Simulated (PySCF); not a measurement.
FRb, triplet, at the geometry of the source list (a higher spin typed on purpose: for a closed-shell molecule this is an excited state) (core potentials on Rb).

The PySCF input:
```python
from pyscf import gto, scf

mol = gto.Mole()
mol.atom = '''
    Rb   -0.587300   -0.484300   -0.793300
    F     0.587300    0.484300    0.793300
'''
mol.basis = 'def2-tzvp'
mol.ecp = {'Rb': 'def2-tzvp'}
mol.charge = 0
mol.spin = 2
mol.verbose = 4
mol.build()

mf = scf.UHF(mol)
mf.kernel()
```

Q: What does this run give for the Mulliken (on the basis functions themselves) charges in atom order, total energy, nuclear repulsion energy, number of basis functions, HOMO energy?

A: 
```
Property                                                                         Value
------------------------------------------------------------------  ------------------
Mulliken (on the basis functions themselves) charges in atom order  Rb1 -0.02, F2 0.02
total energy                                                            -123.174737 Ha
nuclear repulsion energy                                                    19.4931 Eh
number of basis functions                                                           64
HOMO energy                                                                   -3.64 eV
```

These values belong to the state on which the SCF converged, which isn't shown to be the lowest.
